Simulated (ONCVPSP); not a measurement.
# PBE ONCV dataset for iodine, scalar-relativistic all-electron reference.

iodine, optimised norm-conserving Vanderbilt (ONCV), made with ONCVPSP 4.0.1 (PBE, scalar-relativistic). Core [Ar] 3d10, reference 4s2 4p6 4d10 5s2 5p4.5 (charge +0.5). Waves: 4s+5s: rc 1.00 bohr, ncon 5, nbas 8, qcut 12.4 1/bohr, 2 projectors; 4p+5p: rc 1.05 bohr, ncon 3, nbas 7, qcut 13.6 1/bohr, 2 projectors; 4d: rc 1.40 bohr, ncon 3, nbas 8, qcut 11.4 1/bohr, 2 projectors, debl 3.1 Ha. Local part: polynomial inside 0.65 bohr (lpopt 4, dvloc0 0 Ha). Core correction: polynomial model core, fcfact 0.65.

All-electron outer shells of the reference configuration (PBE, scalar-relativistic, ld1.x):

| shell | level (eV) | outermost node (bohr) | outermost maximum (bohr) |
| --- | --- | --- | --- |
| 3p | -863.98 | 0.13 | 0.28 |
| 3d | -610.59 | – | 0.23 |
| 4s | -185.20 | 0.37 | 0.68 |
| 4p | -132.17 | 0.37 | 0.72 |
| 4d | -54.87 | 0.35 | 0.78 |
| 5s | -21.70 | 0.88 | 1.70 |
| 5p | -11.09 | 0.96 | 2.00 |

(1) Does this generation succeed?

## Answers

(1) No. ONCVPSP 4.0.1 stopped with "ERROR pspot: first pseudo wave function has node, program will stop": the optimised pseudo-wave of the first projector has a node, so the radial equation cannot be inverted for a potential. It happened in the s channel.

Time and hardware: the ONCVPSP run behind this lasted 0.16 s of wall time on one thread (processor not recorded).
